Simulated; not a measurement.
One change: `C[O][Ga]([F])[F]` becomes `C[O][In]([F])[F]`.

PBE0-D4/def2-TZVP geometries, multiplicity 1. Each molecule was computed in one conformer, which needn't be the lowest.

Elements past krypton have def2 core potentials. Scalar relativity is left out up to krypton.

```tsv
property	`C[O][Ga]([F])[F]`
HOMO–LUMO gap (PBE/def2-TZVPP) / eV	4.49
LUMO energy (PBE/def2-TZVPP) / eV	-2.68
HOMO–LUMO gap (B3LYP/def2-TZVPP) / eV	6.44
HOMO–LUMO gap (PBE0/def2-TZVPP) / eV	7.07
HOMO energy (B3LYP/def2-TZVPP) / eV	-8.52
LUMO energy (ωB97M-V/def2-TZVPP) / eV	0.25
```

(1) What does the change do to each property? (Estimate.)

## Answers

(1) The program gave:
```
                             property  `C[O][In]([F])[F]`  shift
  HOMO–LUMO gap (PBE/def2-TZVPP) / eV                3.25  -1.24
    LUMO energy (PBE/def2-TZVPP) / eV               -3.71  -1.03
HOMO–LUMO gap (B3LYP/def2-TZVPP) / eV                5.15  -1.29
 HOMO–LUMO gap (PBE0/def2-TZVPP) / eV                5.74  -1.33
  HOMO energy (B3LYP/def2-TZVPP) / eV               -8.31   0.21
LUMO energy (ωB97M-V/def2-TZVPP) / eV               -0.80  -1.05
```

With PBE0 the HOMO rises by 0.22 eV and the LUMO falls by 1.10 eV, so the gap narrows by about 1.32 eV. PBE moves the HOMO by 0.22 eV and ωB97M-V by 0.23 eV.

B3LYP here is the variant with VWN-RPA as its local correlation; programs differ in this.

Positive LUMOs are unbound, so they and the gaps depend on the basis.

Wall-clock times of runs on species here (8 atoms): PBE0-D4/def2-TZVPP single point (2 runs), 4 to 7 s each; B97M-V/def2-TZVPP single point (2 runs), 13 to 15 s each; wB97M-V/def2-TZVPP single point (2 runs), 15 to 22 s each; PBE0-D4/def2-TZVP relaxation (2 runs), 1.8 to 2 min each; PBE0-D4/def2-TZVP vibrational analysis (2 runs), 2.9 to 5.2 min each. They ran on 4 threads (processor not recorded). The program was a development build.
